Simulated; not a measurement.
Task: All-electron atom: a nucleus of charge 89.6 with 88 electrons in [Rn] 5f1 6d1. Calculated with a radial shooting solver on a logarithmic mesh with Libxc functionals: Dirac Kohn-Sham, PBE, spin-unpolarised, spherical densities, finite nucleus; open shells fill j = l - 1/2 first; Fermi nuclear charge, rms radius 5.7848 fm. Some entries of the table are withheld. Estimate them.

orbital,occ.,eigenvalue (hartree),r(max) (bohr),<r^2> (bohr^2)
1s1/2,2,-3987.235,0.008518,0.0002822
2s1/2,2,-737.4745,0.05054,0.004175
2p1/2,2,-711.1473,0.03629,0.002889
2p3/2,4,-587.7327,0.04492,0.004058
3s1/2,2,-184.5589,0.1425,0.02699
3p1/2,2,(1),0.1320,0.02429
3p3/2,4,(2),0.1492,0.03046
3d3/2,4,-124.6375,0.1150,0.02294
3d5/2,6,-118.8303,0.1196,0.02459
4s1/2,2,-46.30734,0.3177,0.1261
4p1/2,2,-40.87304,0.3139,0.1262
4p3/2,4,-33.61585,0.3476,0.1545
4d3/2,4,(3),0.3359,0.1553
4d5/2,6,(4),0.3458,0.1644
4f5/2,6,-11.99507,0.2965,0.1619
4f7/2,8,-11.65412,0.3008,0.1666
5s1/2,2,-10.22578,0.6669,0.5563
5p1/2,2,-8.16380,0.6885,0.6099
5p3/2,4,-6.51857,0.7604,0.7488
5d3/2,4,-3.49895,0.8312,0.9813
5d5/2,6,-3.25950,0.8555,1.044
6s1/2,2,-1.83661,1.445,(5)
6p1/2,2,-1.26429,1.590,3.565
6p3/2,4,-1.00680,1.786,4.563
6d3/2,1,-0.38882,2.467,10.45
6d5/2,0,-0.37053,2.565,11.29
5f5/2,1,-0.32707,1.206,(6)
5f7/2,0,-0.30871,1.235,(7)

Result: 
(1) 3p1/2 eigenvalue (hartree): -172.4571
(2) 3p3/2 eigenvalue (hartree): -144.2262
(3) 4d3/2 eigenvalue (hartree): -24.84233
(4) 4d5/2 eigenvalue (hartree): -23.49835
(5) 6s1/2 <r^2> (bohr^2): 2.796
(6) 5f5/2 <r^2> (bohr^2): 4.206
(7) 5f7/2 <r^2> (bohr^2): 4.559

The calculation behind this took 0.21 s on one thread (processor not recorded).
